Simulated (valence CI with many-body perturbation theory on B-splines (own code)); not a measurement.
Db⁷³⁺: calculated level list

Computed by valence CI with perturbative core correlation (CI+MBPT): four valence electrons over a frozen Dirac-Fock core [Ar] 3d10, radial functions for each j: 11 s, 11 p, 9 d, 7 f, 5 g, 2 h, 1 i, with the one-electron correlation potential Σ1, the two-electron term Σ2, the three-electron term Σ3, Breit, model QED; selected CI, second order for the rest (own B-spline code, finite nucleus).

No measured spectrum was set against this ion. As an estimate, large intervals hold to a few tenths of a per cent, small ones and those within an open d or f shell to about a per cent.

Levels 1 to 45 of 73, with energies above the lowest level, (4s^2 4p1/2^2) J=0. "Leading %" is the weight of the configuration and term that name the level; weights of strongly mixed levels are sums over their largest components and can fall short. In the jj column 3d3/2^4 stands for four electrons in 3d with j = 3/2. Lifetimes count E1, E2, E3, M1 and M2 decay at the calculated energies, and are blank where another channel may lead or the interval is too uncertain; long ones can be off by a factor of two.

```csv
No.,Configuration,Term,J,E (× 10³ cm⁻¹),Leading %,Lifetime,g,Leading jj
1,4s2 4p2,3P,0,0.00,68,,,4s^2 4p1/2^2 (100 %)
2,4s2 4p2,3P,1,5210.5,100,660 ps,1.490,4s^2 4p1/2 4p3/2 (100 %)
3,4s2 4p2,1D,2,5263.4,66,3.48 ns,1.156,4s^2 4p1/2 4p3/2 (100 %)
4,4s 4p3,3P°,2,6734.7,49,12.4 ps,1.502,4s 4p1/2^2 4p3/2 (99 %)
5,4s 4p3,1P°,1,6918.5,30,113 fs,1.116,4s 4p1/2^2 4p3/2 (94 %)
6,4s2 4p 4d,3F°,2,7365.7,75,16.5 ps,0.751,4s^2 4p1/2 4d3/2 (100 %)
7,4s2 4p 4d,3D°,1,7626.7,48,33.9 fs,0.841,4s^2 4p1/2 4d3/2 (94 %)
8,4s2 4p 4d,3P°,2,8498.3,47,567 fs,1.280,4s^2 4p1/2 4d5/2 (99 %)
9,4s2 4p 4d,3F°,3,8515.6,48,701 fs,1.101,4s^2 4p1/2 4d5/2 (100 %)
10,4s 4p2 4d,3D,1,8906.8,48,5.77 ps,0.469,4s 4p1/2^2 4d3/2 (100 %)
11,4s 4p2 4d,3D,2,8962.6,30,5.65 ps,1.106,4s 4p1/2^2 4d3/2 (99 %)
12,4s 4p2 4d,3D,3,10004,38,689 fs,1.329,4s 4p1/2^2 4d5/2 (98 %)
13,4s 4p2 4d,3D,2,10112,26,637 fs,1.038,4s 4p1/2^2 4d5/2 (99 %)
14,4s2 4p2,3P,2,10515,65,87.9 ps,1.312,4s^2 4p3/2^2 (98 %)
15,4s2 4p2,1S,0,10639,67,145 ps,,4s^2 4p3/2^2 (99 %)
16,4s2 4p 4f,3G,3,10779,73,882 fs,0.813,4s^2 4p1/2 4f5/2 (100 %)
17,4s2 4p 4f,3F,2,10873,45,913 fs,0.882,4s^2 4p1/2 4f5/2 (98 %)
18,4s2 4p 4f,3D,3,11151,53,1.41 ps,1.193,4s^2 4p1/2 4f7/2 (98 %)
19,4s2 4p 4f,3G,4,11156,42,1.81 ps,1.073,4s^2 4p1/2 4f7/2 (100 %)
20,4s 4p3,3D°,2,11873,50,279 fs,1.548,4s 4p1/2 4p3/2^2 (98 %)
21,4s 4p3,3D°,3,11995,97,338 fs,1.314,4s 4p1/2 4p3/2^2 (97 %)
22,4s 4p3,3P°,0,12068,95,151 fs,,4s 4p1/2 4p3/2^2 (95 %)
23,4s 4p3,3P°,1,12179,38,85.1 fs,1.302,4s 4p1/2 4p3/2^2 (95 %)
24,4s 4p3,1D°,2,12181,68,66.8 fs,1.067,4s 4p1/2 4p3/2^2 (88 %)
25,4s 4p3,3S°,1,12211,32,51.0 fs,1.330,4s 4p1/2 4p3/2^2 (99 %)
26,4s 4p2 4f,3F°,2,12335,42,498 fs,0.664,4s 4p1/2^2 4f5/2 (95 %)
27,4s 4p2 4f,3F°,3,12354,29,798 fs,1.054,4s 4p1/2^2 4f5/2 (97 %)
28,4s 4p2 4f,3F°,4,12671,40,1.61 ps,1.246,4s 4p1/2^2 4f7/2 (100 %)
29,4s 4p2 4f,3F°,3,12723,25,1.39 ps,1.012,4s 4p1/2^2 4f7/2 (98 %)
30,4s2 4p 4d,3D°,2,12797,49,37.9 fs,1.050,4s^2 4p3/2 4d3/2 (91 %)
31,4s2 4p 4d,3F°,3,12812,50,58.9 fs,1.068,4s^2 4p3/2 4d3/2 (98 %)
32,4s2 4p 4d,3P°,0,12822,95,47.7 fs,,4s^2 4p3/2 4d3/2 (95 %)
33,4s2 4p 4d,3P°,1,12823,53,45.2 fs,1.085,4s^2 4p3/2 4d3/2 (95 %)
34,4s2 4p 4d,3F°,4,13656,99,259 ps,1.239,4s^2 4p3/2 4d5/2 (99 %)
35,4p4,3P,2,13699,58,80.2 fs,1.303,4p1/2^2 4p3/2^2 (86 %)
36,4s2 4p 4d,1D°,2,13734,44,895 fs,1.215,4s^2 4p3/2 4d5/2 (99 %)
37,4p4,1S,0,13810,55,82.1 fs,,4p1/2^2 4p3/2^2 (83 %)
38,4s2 4p 4d,3D°,3,13877,66,328 fs,1.213,4s^2 4p3/2 4d5/2 (98 %)
39,4s2 4p 4d,1P°,1,13926,62,492 fs,1.071,4s^2 4p3/2 4d5/2 (98 %)
40,4s 4p2 4d,5D,1,13992,49,2.29 ps,1.103,4s 4p1/2 4p3/2 4d3/2 (100 %)
41,4s 4p2 4d,5D,0,13996,77,559 fs,,4s 4p1/2 4p3/2 4d3/2 (92 %)
42,4s 4p2 4d,5F,2,14001,42,342 fs,1.065,4s 4p1/2 4p3/2 4d3/2 (94 %)
43,4s 4p2 4d,5F,3,14038,40,1.50 ps,1.113,4s 4p1/2 4p3/2 4d3/2 (99 %)
44,4s 4p2 4d,3G,4,14153,33,7.24 ps,1.139,4s 4p1/2 4p3/2 4d3/2 (98 %)
45,4s 4p2 4d,3F,2,14246,61,84.4 fs,0.926,4s 4p1/2 4p3/2 4d3/2 (95 %)
```

The ionisation energy to 4s2 4p 2P°_1/2 of the next ion comes out as 6280.8 eV (NIST: 6280 ± 90 eV (theoretical)). All 73 levels together are meant to be complete up to 15868 × 10³ cm⁻¹.

The calculation behind this took 3.6 min of wall time on one thread of Arm Neoverse V1. The host was shared with other jobs, which can slow a run.
